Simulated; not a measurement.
**Ligand exchange: AuCl + GaH2(SH) → AuSH + GaH2Cl**

Species: AuCl (gold monochloride), singlet; GaH2(SH), singlet; AuSH `[SH][Au]`, singlet; GaH2Cl `[Cl][GaH2]`, singlet. The partners trade Cl for SH: Au–Cl and Ga–SH bonds give way to Au–SH and Ga–Cl.

Shapes, held fixed at every level: PBE0-D4/def2-TZVP. Programs: an electronic-structure code. The zero-point and thermal change to 298 K, harmonic and unscaled (PBE0-D4/def2-TZVP), is -1.5 kJ/mol.

```json
{"level": "r2SCAN-D4/def2-TZVPP", "kind": "meta-GGA", "ΔH(298 K) (kJ/mol)": "-53.0", "less CCSD(T)/def2-TZVPP": "-2.1", "core time (sum over the molecules)": "21 s"}
{"level": "r2SCAN0-D4/def2-TZVPP", "kind": "global hybrid", "ΔH(298 K) (kJ/mol)": "-49.9", "less CCSD(T)/def2-TZVPP": "+1.0", "core time (sum over the molecules)": "21 s"}
{"level": "wB97M-V/def2-TZVPP", "kind": "range-separated hybrid", "ΔH(298 K) (kJ/mol)": "-41.4", "less CCSD(T)/def2-TZVPP": "+9.5", "core time (sum over the molecules)": "38 s"}
{"level": "wB97X-V/def2-TZVPP", "kind": "range-separated hybrid", "ΔH(298 K) (kJ/mol)": "-40.7", "less CCSD(T)/def2-TZVPP": "+10.2", "core time (sum over the molecules)": "27 s"}
{"level": "MP2/def2-SVP", "kind": "perturbation theory", "ΔH(298 K) (kJ/mol)": "-63.6", "less CCSD(T)/def2-TZVPP": "-12.7", "core time (sum over the molecules)": "–"}
{"level": "CCSD/def2-TZVPP", "kind": "coupled cluster or CI", "ΔH(298 K) (kJ/mol)": "-48.2", "less CCSD(T)/def2-TZVPP": "+2.7", "core time (sum over the molecules)": "–"}
{"level": "CCSD(T)/def2-TZVPP", "kind": "coupled cluster or CI", "ΔH(298 K) (kJ/mol)": "-50.9", "less CCSD(T)/def2-TZVPP": "0.0", "core time (sum over the molecules)": "50 s"}
```

The highest level, CCSD(T)/def2-TZVPP, gives ΔH(298 K) = -50.9 kJ/mol; the levels span -63.6 to -40.7. The column of differences is taken from that level and isn't an error. No measured value is set beside it here. T1 is large for AuCl, AuSH, so single-reference values are less sure there. For atoms past krypton def2 sets carry core potentials with scalar relativity. Relativity is left out for Ga unless named. Correlated rows may include outer-core shells of Au, Ga, which these sets cover unevenly. Core time is wall time times threads, on shared x86 and Arm servers, and rough.

Wall times with 2 to 5 atoms in the input: CCSD(T)/def2-SVP single point (4 runs), 0.35 to 2.4 s each; r2SCAN-D4/def2-TZVPP single point (4 runs), 1.2 to 3.1 s each; r2SCAN0-D4/def2-TZVPP single point (4 runs), 1.3 to 3.1 s each; wB97X-V/def2-TZVPP single point (4 runs), 1.6 to 4.5 s each; wB97M-V/def2-TZVPP single point (4 runs), 2.2 to 6 s each; CCSD(T)/def2-TZVPP single point (4 runs), 1.4 to 10 s each; PBE0-D4/def2-TZVP vibrational analysis (4 runs), 6 to 30 s each. They ran on 2 to 4 threads of AMD EPYC 7R13 or Arm Neoverse V2 (where recorded). This isn't a like-for-like benchmark. Some hosts were shared, so the times are rough. The program was a development build.
